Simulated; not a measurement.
Excited configurations of Bk IV: one electron is placed in a higher orbital outside [Rn] 5f7. The ground configuration is [Rn] 5f8. Method: Dirac Kohn-Sham, PBE, spin-unpolarised, spherical densities, finite nucleus; open shells are shared between the two j in proportion to 2j + 1; Fermi nuclear charge, rms radius 5.82 fm (estimated from 0.836 A^(1/3) + 0.57 fm); computed with a radial shooting solver on a logarithmic mesh with Libxc functionals. Excitation = E - E(ground); binding = E(ion) - E, where the ion is the core of charge +4; n* = 4/sqrt(2 binding) in atomic units, and the quantum defect is n - n*. Eigenvalue and <r> are those of j = l + 1/2.

outer orbital	excitation (eV)	binding (eV)	n*	<r> (bohr)
6d	9.688	29.563	2.714	2.346
6f	25.462	13.790	3.973	4.479
7s	10.100	29.152	2.733	2.966
7p	17.065	22.186	3.132	3.772
7d	24.387	14.865	3.827	5.027
7f	30.173	9.078	4.897	7.730

The Delta-SCF ionisation energy is 39.252 eV (NIST Atomic Spectra Database: 36.0 eV, semi-empirical). Self-interaction in the functional shifts the binding energies and quantum defects, so they are the method's values and not measured ones. Spin polarisation and multiplet splitting are left out, so open shells lie too high by an amount that depends on their filling. Sharing an open shell by 2j + 1 raises it above the true ground level by a part of the spin-orbit splitting, which enters the differences from NIST.

Beside tabulated values, note that spin-unpolarised runs miss the spin-polarisation part of the exchange energy of open shells.

Run times: 8 timed runs behind this took 0.16 to 0.19 s of wall time each (median 0.18 s), on one thread (processor not recorded).
